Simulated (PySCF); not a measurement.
# NMR parameters of RuCp(CO)2(SH)

RuCp(CO)2(SH), C7H6O2RuS, point group C1.

Geometry:
```tsv
atom	x (Å)	y (Å)	z (Å)
Ru1	-0.086	0.111	-0.601
C2	0.803	-0.917	1.192
C3	-0.613	-0.938	1.345
C4	-1.084	0.396	1.409
C5	0.054	1.268	1.302
C6	1.213	0.457	1.177
H7	1.454	-1.787	1.134
H8	-1.238	-1.829	1.336
H9	-2.121	0.705	1.531
H10	0.036	2.356	1.346
H11	2.238	0.818	1.095
C12	1.250	0.045	-1.885
O13	2.095	0.001	-2.658
C14	-1.035	1.331	-1.642
O15	-1.618	2.104	-2.253
S16	-1.216	-1.649	-1.783
H17	-0.161	-2.471	-1.986
```

GIAO calculations in PySCF on the PBE0-D3(BJ)/def2-SVP structure: isolated species, scalar relativity only through the core potential, equivalent atoms averaged; basis pcSseg-1 (def2-TZVP on Ru).

Q: Give the isotropic shieldings (ppm) with B3LYP, PBE0.

A: 
```
             atoms                             environment  B3LYP   PBE0
               S16                  sulfur bonded to Ru, H    942    979
           O13/O15                      oxygen bonded to C  -79.5  -77.9
           C12/C14                  carbon bonded to O, Ru  -44.8  -39.6
    C2/C3/C4/C5/C6             carbon bonded to 2 C, Ru, H   85.5   91.6
  H7/H8/H9/H10/H11  hydrogen on a carbon bonded to 2 C, Ru  26.36  26.17
               H17       hydrogen on a sulfur bonded to Ru  34.31  34.11
HOMO–LUMO gap (eV)                                       –   4.19   4.63
```

Q: And the chemical shifts, against references computed in the same way?

A: 
| atoms | nucleus, reference | B3LYP | PBE0 |
| --- | --- | --- | --- |
| S16 | 33S, CS2 | -457 | -483 |
| O13/O15 | 17O, H2O | 413.6 | 412.4 |
| C12/C14 | 13C, TMS | 224.1 | 224.0 |
| C2/C3/C4/C5/C6 | 13C, TMS | 93.7 | 92.8 |
| H7/H8/H9/H10/H11 | 1H, TMS | 5.02 | 5.09 |
| H17 | 1H, TMS | -2.92 | -2.84 |

Q: Which part of the shielding of S16 depends on the functional?

A: Diamagnetic: B3LYP 1055, PBE0 1054 ppm; paramagnetic: B3LYP -112, PBE0 -76 ppm. The diamagnetic part, set mainly by inner electrons, hardly moves; the paramagnetic part goes with low-lying magnetically allowed excitations and carries the spread.

Ru is described by an effective core potential, so it has no shielding of its own here; spin–orbit effects on the atoms bonded to it, which can be large, are absent, and the values of these neighbours are rough. The averaged C atoms aren't alike in the static structure (σ from 60 to 95 ppm); the average presumes fast exchange among these sites. Unscaled 17O shifts of doubly bonded oxygen tend to come out too high, by tens of ppm or more. Experimental scales use liquid or dissolved standards, which lie at an offset from isolated H2O (liquid H2O: subtract about 36 ppm).

Wall-clock times with 17 atoms in the input: B3LYP/pcSseg-1 Ru:def2-TZVP NMR shielding, 52 s; PBE0/pcSseg-1 Ru:def2-TZVP NMR shielding, 69 s. They ran on one thread of AMD EPYC 7R43. This isn't a like-for-like benchmark. The hosts were shared with other jobs, which can slow a run.
